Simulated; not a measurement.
Reactions of `N[Si](F)(Cl)Cl`.

Isolated molecules relaxed with PBE0-D4/def2-TZVP; ΔE leaves out vibrations. CCSD(T)/CBS is the MP2 limit (def2-TZVPP, def2-QZVPP) plus CCSD(T) − MP2 in def2-TZVPP, frozen cores. This one scheme is used for every species, atoms too. DFT in def2-TZVPP. Open shells (•) are unrestricted, without spin–orbit coupling. Elements past krypton have def2 core potentials. For I outer-core shells are correlated without core-valence functions, so the limit isn't a true one: a few kJ/mol of doubt a bond, and 10 to 20 or more in all where bonds break to atoms. One conformer a species, not always the lowest.

| reaction | PBE-D4 (kcal/mol) | CCSD(T)/CBS(def2) (kcal/mol) |
| --- | --- | --- |
| `N[Si](F)(Cl)Cl` + H₂ → `F[SiH](Cl)Cl` + NH₃ | 11.5 | 12.2 |
| `N[Si](F)(Cl)Cl` + HI → `F[Si](Cl)(Cl)I` + NH₃ | -2.6 | -1.0 |
| `N[Si](F)(Cl)Cl` + `[OH]`• → `[NH][Si](F)(Cl)Cl`• + H₂O | -6.2 | -3.3 |
| `N[Si](F)(Cl)Cl` + `F[C](F)F`• → `[NH][Si](F)(Cl)Cl`• + `FC(F)F` | 10.5 | 8.8 |
| `N[Si](F)(Cl)Cl` + H• → `[NH][Si](F)(Cl)Cl`• + H₂ | 12.8 | 13.1 |

Largest T1 diagnostic: 0.014, for `F[C](F)F`•.

Wall times of runs on species here (2 to 7 atoms): PBE0-D4/def2-TZVPP single point (11 runs), 0.05 to 3.4 s each; PBE0-D4/def2-TZVP vibrational analysis (11 runs), 0.15 to 89 s each. They ran on 2 to 4 threads of various AMD EPYC, Arm Neoverse and Intel Xeon processors (where recorded). Some hosts were shared, and the program was a development build.
